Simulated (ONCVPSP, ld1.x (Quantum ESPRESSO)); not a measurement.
Hardness and transferability of assorted potentials

Generated with ld1.x 7.5 (TM, RRKJ, ultrasoft, PAW), atompaw 4.2 or ONCVPSP 4.0.1. The cutoff is in Ry: for ld1.x and atompaw files where the sum of valence levels is converged to 10 mRy in a Bessel basis, for ONCV files where the hardest occupied wave has 1 mHa per electron of residual kinetic energy. The error is the largest all-electron minus pseudo excitation energy over each file’s own four to seven test configurations (ionisations up to +4, promotions, holes and added fractions of an electron), all of which were solved. The labels leave out finer settings (local radius, basis sizes, second energies), which also bear on the numbers. Spin-polarised tests are not counted. The rows are a selection from randomly drawn settings: files with unsolved tests, undetermined cutoffs or missed reference levels are left out.

A true bound ghost makes a file unfit for plane-wave use even where its test errors are small: the radial tests pick states by their node count and pass the ghost by.

```tsv
element	potential	cutoff (Ry)	largest error (meV)	bound ghosts
Mg	ONCV, PBE, scalar-relativistic, rc 1.35/1.20 (sp), local smoothed, core correction yes, reference 2s2 2p6 3s1.5 3p0.5, qcut 11/10.6, projectors 3/2	96	-1.8	none
Nb	ONCV, PBE, scalar-relativistic, rc 1.60/2.10/2.10 (spd), local smoothed, core correction yes, reference 4s2 4p6 4d2, qcut 7.9/8.1/6, projectors 2/2/2	44	+13	none
Te	ONCV, LDA (Perdew-Wang 92), scalar-relativistic, rc 1.65/1.95 (sp), local smoothed, core correction yes, reference 5s2 5p4, qcut 3.3/4.2, projectors 3/3	42	-98	p
Bi	ONCV, PBE, fully relativistic, rc 1.26/1.26/1.02 (spd), local smoothed, core correction yes, reference 5s2 5p6 5d10 6s2 6p1, qcut 9.1/8.3/7.3, projectors 2/2/2	67	-1.9	s, p3/2, p1/2
Bk	ONCV, PBE, fully relativistic, rc 2.00/2.40/3.20 (spd), local smoothed, core correction no, reference 6s2 6p6 6d1 7s1, qcut 4.9/6.8/5.6, projectors 2/2/3	25	-35	none
Es	ONCV, LDA (Perdew-Wang 92), scalar-relativistic, rc 3.40/3.65/3.60/0.95 (spdf), local smoothed, core correction no, reference 5f11 7s2, qcut 1.7/1.8/2.4/10.8, projectors 2/2/2/2	399	-484	s, p, d, f
```

(1) Fill in the row for Be: TM, PW91, scalar-relativistic, rc 1.40/4.20 (sp), local s, core correction yes, reference 2s1 2p0.

(2) Fill in the row for Ne: ONCV, LDA (Perdew-Wang 92), scalar-relativistic, rc 0.55/1.25/1.30 (spd), local smoothed, core correction yes, reference 2s2 2p6, qcut 12.8/13/11.6, projectors 2/1/2.

(3) Fill in the row for Pa: ONCV, PBE, fully relativistic, rc 2.60/2.50/1.55/1.95 (spdf), local smoothed, core correction yes, reference 5d10 5f2 6s2 6p6 6d1 7s1, qcut 3.7/4.4/9.3/8.3, projectors 2/1/2/2.

Answers

(1) cutoff 10 Ry, largest error +126 meV, bound ghosts: none.

(2) cutoff 143 Ry, largest error +487 meV, bound ghosts: none.

(3) cutoff 72 Ry, largest error +108 meV, bound ghosts: s, p3/2, f7/2, p1/2, f5/2.

Cost: 9 timed runs behind this needed 1.4 to 11 s of wall time each (median 6.4 s), on one thread (processor not recorded).
